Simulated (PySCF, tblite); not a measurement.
Isomers of C4H4FO2 (doublet state), one GFN2-xTB conformer each. Single-point energies are computed at B3LYP/pcH-1 (PySCF, gas phase, no added dispersion term), electronic only. GFN2-xTB treats the open shell by occupation alone, and not every SCF solution was tested for stability.

Question: Rank them by B3LYP/pcH-1 energy, lowest first (kcal/mol).
A. `[CH3:1][C@@H:2]1[O:3][C@:4]1([F:5])[C:6]=[O:7]` (doublet state) with O3–C4–C6–O7 156°
B. `[O:1]=[CH:2]/[C:3]([F:4])=[CH:5]\[CH:6][OH:7]` (doublet state) with O1–C2–C3–F4 180°, C3–C5–C6–O7 180°, C5–C6–O7–H 0°

Answer: B (0.0), A (30.9).

As drawn, the lower has an O–H bond, which the higher lacks; the higher has a three-membered ring, which the lower lacks. GFN2-xTB itself gives, in the same order: 0.0, 22.8. Both levels put the same isomer lowest.

Q: What happens when harmonic zero-point energies from GFN2-xTB frequencies are added?

A: 
```json
{"SMILES": "O=C/C(F)=C\\[CH]O", "ZPE (kcal/mol)": "45.0", "electronic (kcal/mol)": "0.0", "with ZPE (kcal/mol)": "0.0"}
{"SMILES": "C[C@@H]1O[C@]1(F)[C]=O", "ZPE (kcal/mol)": "45.5", "electronic (kcal/mol)": "30.9", "with ZPE (kcal/mol)": "31.4"}
```

The zero-point energies span 0.5 kcal/mol. The order is unchanged.

Wall times with 11 atoms in the input: PySCF (2 runs), 80 to 81 s each. They ran on one thread of Intel Xeon at 2.5 GHz. Each time covers all that its run computed. The hosts were shared with other jobs.
